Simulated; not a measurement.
All-electron atom: Ag2+ in [Kr] 4d9.

Calculated with a radial shooting solver on a logarithmic mesh with Libxc functionals: scalar-relativistic Kohn-Sham, SOGGA, spin-polarised, spherical densities, finite nucleus; open shells are filled with parallel spins first (spin-orbit coupling, left out, can overturn this in heavy ions); Fermi nuclear charge, rms radius 4.5454 fm.

Energy parts (eV):
| part | energy |
|---|---|
| total | -144545.867 |
| kinetic | 150157.994 |
| electron-nucleus | -348483.219 |
| Hartree | 57739.556 |
| exchange-correlation | -3960.198 |

Orbitals (lengths in bohr, moments of r in powers of bohr):
orbital  occ.  eigenvalue (eV)      <r^4>
1s up       1        -25337.46  4.457e-06
1s down     1        -25337.45  4.457e-06
2s up       1        -3750.137  0.0007926
2s down     1        -3749.947  0.0007926
2p up       3        -3366.832  0.0005681
2p down     3        -3366.686  0.0005680
3s up       1        -705.7492    0.03710
3s down     1        -705.6419    0.03708
3p up       3        -579.8508    0.03969
3p down     3        -579.7304    0.03967
3d up       5        -381.1252    0.03809
3d down     5        -380.9480    0.03805
4s up       1        -117.7261      1.324
4s down     1        -116.9899      1.323
4p up       3         -81.1647      2.027
4p down     3         -80.4075      2.028
4d up       5         -29.1264      7.920
4d down     4         -28.3947      8.138

The highest occupied level is 4d down at -28.395 eV. Summed over all electrons, <r^2> = 29.97 bohr^2, which gives a Langevin (diamagnetic) susceptibility term of -23.7 x 10^-6 cm^3/mol. The density falls to 0.001 e/bohr^3 at r = 3.30 bohr.

Time and hardware: the run behind this needed 0.22 s (wall time) on one thread (processor not recorded).
